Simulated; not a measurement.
Values are calculated unless marked as measured or tabulated.
Task: Species: Ra2.1+. Configuration: 1s(up 1, down 0.9) 2s2 2p6 3s2 3p6 3d10 4s2 4p6 4d10 4f14 5s2 5p6 5d10 6s2 6p6 (fractional occupations, a model configuration). Code: a radial shooting solver on a logarithmic mesh with Libxc functionals. Model: scalar-relativistic Kohn-Sham, r2SCAN, spin-polarised, spherical densities, finite nucleus; meta-GGA in the generalised Kohn-Sham scheme; Fermi nuclear charge, rms radius 5.7211 fm. Some entries of the table are withheld. Estimate them.

| orbital | occ. | eigenvalue (eV) | r(max) (bohr) |
|---|---|---|---|
| 1s up | 1 | -104413.5 | 0.008779 |
| 1s down | 0.9 | -104375.9 | 0.008780 |
| 2s up | 1 | -19250.27 | 0.05159 |
| 2s down | 1 | -19247.33 | 0.05160 |
| 2p up | 3 | -16234.01 | 0.04358 |
| 2p down | 3 | -16231.58 | 0.04359 |
| 3s up | 1 | -4801.950 | 0.1456 |
| 3s down | 1 | -4801.272 | 0.1456 |
| 3p up | 3 | -3950.658 | 0.1472 |
| 3p down | 3 | -3950.015 | 0.1473 |
| 3d up | 5 | -3156.275 | 0.1203 |
| 3d down | 5 | -3156.270 | 0.1203 |
| 4s up | 1 | -1197.803 | 0.3255 |
| 4s down | 1 | -1197.621 | 0.3255 |
| 4p up | 3 | -917.9545 | 0.3455 |
| 4p down | 3 | -917.7854 | 0.3455 |
| 4d up | 5 | -616.5707 | 0.3495 |
| 4d down | 5 | -616.5687 | 0.3495 |
| 4f up | 7 | -291.4096 | 0.3081 |
| 4f down | 7 | -291.4094 | 0.3081 |
| 5s up | 1 | -261.3413 | 0.6886 |
| 5s down | 1 | -261.2972 | 0.6886 |
| 5p up | 3 | -177.7581 | 0.7634 |
| 5p down | 3 | -177.7209 | 0.7635 |
| 5d up | 5 | -84.9449 | 0.8774 |
| 5d down | 5 | -84.9446 | 0.8774 |
| 6s up | 1 | -49.4287 | 1.519 |
| 6s down | 1 | -49.4198 | 1.519 |
| 6p up | 3 | -30.3148 | (1) |
| 6p down | 3 | -30.3093 | (2) |

Result: 
(1) 6p up r(max) (bohr): 1.818
(2) 6p down r(max) (bohr): 1.818

Timing: the calculation behind this needed 0.26 s on one thread (processor not recorded).
